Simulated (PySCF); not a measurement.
C$_{9}$H$_{6}$O: full NMR table

```yaml
Formula: C9H6O
SMILES: C#CC(=O)c1ccccc1
Point_group_of_the_computed_structure: C1
Degrees_of_unsaturation: 7
Carbon_signals: 7
Proton_signals: 4
```

Mapped SMILES: `[CH:1]#[C:2][C:3](=[O:4])[c:5]1[cH:6][cH:7][cH:8][cH:9][cH:10]1`. Hydrogens are named by the atom that carries them.

[PySCF 2.14: GIAO CAM-B3LYP/pcSseg-1 shieldings; geometry from PBE0-D3(BJ)/def2-SVP; J: B3LYP/pcJ-1 (without the spin–dipole term); fast rotation and ring inversion assumed for equivalent nuclei; non-relativistic Hamiltonian; no solvent; one computed conformer]

Shifts are taken against calculated references (same method and geometry level): ¹H (σref 31.33) and ¹³C (σref 182.45) against TMS; ¹⁷O (σref 338.55) against H2O.

| carbon | δC, type | δH (multiplicity, J in Hz) | HMBC from (abs. J ≥ 3 Hz) | span of the C tensor (ppm) |
| --- | --- | --- | --- | --- |
| C1 | 87.0, CH | 3.14 (s) | – | 185 |
| C2 | 82.9, C | – | H(C1) | 300 |
| C3 | 183.4, C | – | H(C6)/H(C10), H(C1) | 185 |
| C5 | 144.0, C | – | H(C7)/H(C9) | 217 |
| C6/C10 | 139.9, CH | 8.44 (m) | H(C6)/H(C10), H(C8) | 244 |
| C7/C9 | 136.8, CH | 7.56 (m) | H(C7)/H(C9) | 243 |
| C8 | 144.0, CH | 7.67 (m) | H(C6)/H(C10) | 253 |

Other nuclei:
| atoms | nucleus | environment | δ (ppm) | σ (ppm) |
| --- | --- | --- | --- | --- |
| O4 | ¹⁷O | ketone oxygen | 660.9 | -322.4 |

Selected couplings (Hz, signed; the shortest-range and largest first, 30 at most; isotopes ¹³C, ¹H): ¹J(C1,H(C1)) 276.0, ¹J(C6,H(C6)) 171.2, ¹J(C7,H(C7)) 169.2, ¹J(C8,H(C8)) 167.3, ³J(H(C6),H(C7)) 8.8, ³J(H(C7),H(C8)) 8.3.

- Carbon types of the structure: 3 × C, 6 × CH, which accounts for all hydrogens.
- δC 183.4: carbonyl carbon of an ynone.
- δC 144.0: substituted aromatic carbon.
- δC 144.0, 139.9, 136.8: aromatic CH.
- δC 87.0: terminal alkyne carbon; sp carbons lie upfield of alkene carbons because the cylindrical π system leaves one tensor component strongly shielded.
- δC 82.9: alkyne carbon; sp carbons lie upfield of alkene carbons because the cylindrical π system leaves one tensor component strongly shielded.

Multiplet labels drop couplings under 1 Hz and merge nearly equal ones. Couplings among chemically equivalent protons are left out too, so labels in AA′BB′ or AA′XX′ sets are apparent multiplicities. Unscaled 3J(H,H) at this level run about 10 % above measured values. Shifts are as computed, not scaled to solution data. Of 1211 compounds with measured shifts, 218 miss one by over three times the rms of a fit or turn the order of signals round; such compounds aren't used in these exercises. Unscaled 17O shifts of doubly bonded oxygen tend to come out too high, by tens of ppm or more. Experimental scales use liquid or dissolved standards, which lie at an offset from isolated H2O (liquid H2O: subtract about 36 ppm).

Wall time of the runs with 16 atoms in the input: CAM-B3LYP/pcSseg-1 NMR shielding, 41 s; B3LYP/pcJ-1 indirect spin-spin coupling, 62 s. They ran on one thread of Intel Xeon Platinum 8559C. The times give a sense of scale, and aren't a controlled comparison. The hosts were shared with other jobs.
